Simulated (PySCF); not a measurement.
C3H13BN2Si, SMILES CB(C)N(C)[SiH2]N, singlet (GFN2-xTB optimised geometry):

```
20

Si    -2.000    -0.025     0.000
N     -2.500    -0.672     1.522
N     -0.250    -0.025     0.000
C      0.433    -0.329     1.251
B      0.518     0.242    -1.149
C     -0.193     0.656    -2.507
C      2.105     0.130    -1.104
H     -2.534     1.340     0.000
H     -2.458    -0.810    -1.155
H     -2.206    -1.606     1.762
H     -3.470    -0.558     1.764
H      1.252     0.372     1.414
H      0.849    -1.340     1.231
H     -0.256    -0.252     2.087
H     -1.061     1.291    -2.351
H      0.481     1.177    -3.184
H     -0.544    -0.229    -3.035
H      2.534     0.949    -0.525
H      2.553     0.174    -2.094
H      2.445    -0.790    -0.631
```

Computed with CAM-B3LYP/def2-SVP (PySCF 2.14.0).

Task: What are the frontier orbital energies and the dipole moment?

Result: HOMO-2 -9.48 eV, HOMO-1 -8.85 eV, HOMO -8.42 eV, LUMO 1.97 eV, LUMO+1 2.35 eV; dipole moment 2.02 D.

On the same geometry PBE/def2-SVP run with PySCF 2.14.0 gives HOMO-2 -6.64 eV, HOMO-1 -5.99 eV, HOMO -5.74 eV, LUMO -0.11 eV, LUMO+1 0.41 eV; dipole moment 2.10 D.

Meta-Löwdin charges at CAM-B3LYP/def2-SVP: Si1 0.88, N2 -0.69, N3 -0.42, C4 -0.18, B5 0.21, C6 -0.42, C7 -0.41, H8 -0.14, H9 -0.15, H10 0.21, H11 0.22, H12 0.10, H13 0.09, H14 0.11, H15 0.10, H16 0.10, H17 0.11, H18 0.11, H19 0.10, H20 0.10.
